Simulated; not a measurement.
The numbers below are computed, except where a source is named.
Cs V, 51 electrons, occupied as [Kr] 4d10 5s2 5p3. Level of theory: Dirac Kohn-Sham, PW91, spin-unpolarised, spherical densities, finite nucleus; open shells fill j = l - 1/2 first; Fermi nuclear charge, rms radius 4.8041 fm (a radial shooting solver on a logarithmic mesh with Libxc functionals).

Normalised radial functions P(r) = r R(r) (large component), r in bohr:

```
   r/bohr * 5s1/2, o 5p1/2 (the largest magnitude, 0.932, reaches the edge; | marks zero, & curves that meet)
 0.001208                             o*
 0.001831                             o*
 0.002775                             o *
  0.00424                             o  *
 0.006428                             |o *
 0.009744                             |o  *
  0.01489                             | o *
  0.02257                             |  &
  0.03421                            *|    o
  0.05186                        *    |     o
  0.07925                      *      |   o
   0.1201                           o*|
   0.1821                     o       |       *
   0.2783                        o    |      *
   0.4218                    *        |       o
   0.6395                 *           |           o
   0.9694                      o      |          *
    1.481    o                        |                          *
    2.245          o                  |               *
    3.404                       o     |  *
    5.201                             &
```

5s1/2: eigenvalue -65.857 eV, 4 radial nodes at r = 0.0323, 0.128, 0.340, 0.821 bohr, <r> = 1.64 bohr, 90 % of the charge inside 2.34 bohr. 5p1/2: eigenvalue -52.305 eV, 3 radial nodes at r = 0.110, 0.333, 0.861 bohr, <r> = 1.81 bohr, 90 % of the charge inside 2.60 bohr.

Run time: the run behind this needed 0.17 s on one thread (processor not recorded).
